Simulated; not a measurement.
Input:

Input:
```yaml
crystal:
  periodic: [false, false, false]
  atoms:
    - {symbol: B, position_ang: [-0.85573650, -0.00493450, -0.02237294]}
    - {symbol: N, position_ang: [0.51584742, -0.10079013, 0.00863416]}
    - {symbol: H, position_ang: [-1.47797506, 1.01043132, 0.00900960]}
    - {symbol: H, position_ang: [1.13550828, 0.69831676, 0.06203764]}
    - {symbol: H, position_ang: [1.01021735, -0.97854462, -0.01962167]}
basis:
  gaussian:
    orbitals: STO-3G
magnetization: {spin_polarized: true, initial_magnetization: 1}
correlation: {method: fci, electrons: outside_noble_gas}
```

Problem. Which total energy does the run end on?

Solution. -79.90646 Eh (FCI/STO-3G). The basis has 13 functions.
